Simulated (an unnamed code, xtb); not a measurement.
# Redistribution: C3H8BCl + B(OH)F2 → C3H9BO + BClF2

Species: C3H8BCl `CC(C)BCl`, singlet; B(OH)F2 (difluorohydroxyborane), singlet; C3H9BO `CC(C)BO`, singlet; BClF2 (chlorodifluoroborane) `FB(F)Cl`, singlet. The partners trade Cl for OH; both sit on B, so the bond types are kept.

Shapes, held fixed at every level: PBE0-D4/def2-TZVP. Flexible molecules stand in one conformer, not always the lowest. Programs: unnamed code, xtb 6.7.1. The zero-point and thermal change to 298 K, harmonic and unscaled (PBE0-D4/def2-TZVP), is +1.0 kJ/mol.

Question: Estimate ΔH(298 K) of this reaction.

Answer: The highest level, CCSD(T)/CBS estimate, gives ΔH(298 K) = +18.0 kJ/mol; the levels span +11.4 to +36.7. The column of differences is taken from that level and isn't an error. No measured value is set beside it here. The CBS estimate extrapolates MP2 from def2-TZVPP and def2-QZVPP and adds CCSD(T) − MP2 in the triple-zeta set, cores frozen.

```tsv
level	kind	ΔH(298 K) (kJ/mol)	less CCSD(T)/CBS estimate
GFN2-xTB	semi-empirical	+36.7	+18.7
SPW92/def2-TZVPP	LDA	+13.0	-5.0
PBE-D4/def2-TZVPP	GGA	+11.4	-6.6
B3LYP-D4/def2-TZVPP	global hybrid	+15.3	-2.7
wB97X-V/def2-TZVPP	range-separated hybrid	+14.8	-3.2
CCSD(T)/def2-SVP	coupled cluster or CI	+13.2	-4.8
CCSD/def2-SVP	coupled cluster or CI	+14.6	-3.4
CCSD(T)/CBS estimate	coupled cluster or CI	+18.0	0.0
```
